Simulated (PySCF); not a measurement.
NMR data simulated for an unnamed compound:

$^{1}$H NMR (600 MHz, computed): δ 8.71 (d, 2H), 7.75 (d, 2H).

$^{13}$C{$^{1}$H} NMR (computed): δ 154.6 (C), 149.3 (C), 135.2 (CH), 133.2 (CH).

PySCF 2.14.0 with density-fitted response routines calculation with GIAO PBE0/pcSseg-1 shieldings and GFN2-xTB structure; non-relativistic Hamiltonian, rapidly exchanging positions averaged, no solvent, one conformer.

Chemical shifts δ = σref − σ; TMS for $^{1}$H (σref 31.72), $^{13}$C (σref 186.93), all at this level.

**Question.** Which of these does the molecule contain: a carboxylic acid, an amide, a tert-butyl group, a benzene ring?

**Answer.** 
- A carboxylic acid: no.
- An amide: no.
- A tert-butyl group: no.
- A benzene ring: yes.

The data belong to `O=[N+]([O-])c1ccc(Cl)cc1`, C₆H₄ClNO₂; they needn't prove each group on their own.

Carbon signals by region: 4 in the sp2 and nitrile region (100–160 ppm).

Carbons that carry Cl, above all several Cl atoms, come out too deshielded, partly because spin–orbit coupling is missing. Shifts are as computed. Against solution values, carbons near 30 ppm lie about +3 ppm off and those near 130 ppm about +5 ppm; carbons on Cl a further +6 ppm. Of 1211 compounds with measured shifts, 218 miss one by over three times the rms of a fit or turn the order of signals round; such compounds aren't used in these exercises. Multiplicities follow the n + 1 count of equivalent neighbours, as no J values were calculated; m marks all less simple cases, F and P coupling included.

The PBE0/pcSseg-1 NMR shielding run behind this (14 atoms in its input) took 52 s on one thread of Intel Xeon Platinum 8375C, with a peak memory of 0.84 GiB. The host was shared, so the time is rough.
